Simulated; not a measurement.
Results of a calculation; reference values are marked as such.
Q: These are the eigenvalues of the occupied orbitals of an atom or ion with whole-number occupations (hartree). Code: a radial shooting solver on a logarithmic mesh with Libxc functionals. Model: scalar-relativistic Kohn-Sham, revPBE, spin-polarised, spherical densities, finite nucleus; Fermi nuclear charge, rms radius of each element as measured or else 0.836 A^(1/3) + 0.57 fm.

| orbital | eigenvalue |
|---|---|
| 1s up | -5793.952 |
| 1s down | -5793.952 |
| 2s up | -1138.980 |
| 2s down | -1138.979 |
| 2p up | -897.5922 |
| 2p down | -897.5914 |
| 3s up | -298.8276 |
| 3s down | -298.8274 |
| 3p up | -233.5913 |
| 3p down | -233.5911 |
| 3d up | -187.5107 |
| 3d down | -187.5102 |
| 4s up | -81.78301 |
| 4s down | -81.78229 |
| 4p up | -60.59250 |
| 4p down | -60.59175 |
| 4d up | -43.02604 |
| 4d down | -43.02516 |
| 4f up | -25.72847 |
| 4f down | -25.72771 |
| 5s up | -19.72437 |
| 5s down | -19.72297 |
| 5p up | -12.84807 |
| 5p down | -12.84694 |
| 5d up | -6.71279 |
| 5d down | -6.71150 |
| 6s up | -3.32269 |
| 6s down | -3.31301 |
| 6p up | -1.71495 |
| 6p down | -1.69072 |
| 5f up | -1.12849 |
| 5f down | -1.12224 |
| 7s up | -0.60159 |
| 6d up | -0.50982 |
| 6f up | -0.09643 |

Which element is it, and in what charge state? The configuration may be excited. Open shells, if any, are filled with parallel spins first.

A: Z = 104, rutherfordium, charge +1: Rf+ in [Rn] 5f14 6d1 7s1 6f1. The list shows which subshells hold electrons but not how many an open one holds; the 1s level, -5794 hartree, gives Z - s = 107.6 by -(Z - s)^2/2, which with screening and relativity narrows Z to a few neighbours, and the depths of the outer levels then fix element, charge and occupations together.

The calculation behind this took 0.56 s (wall time) on one thread (processor not recorded).
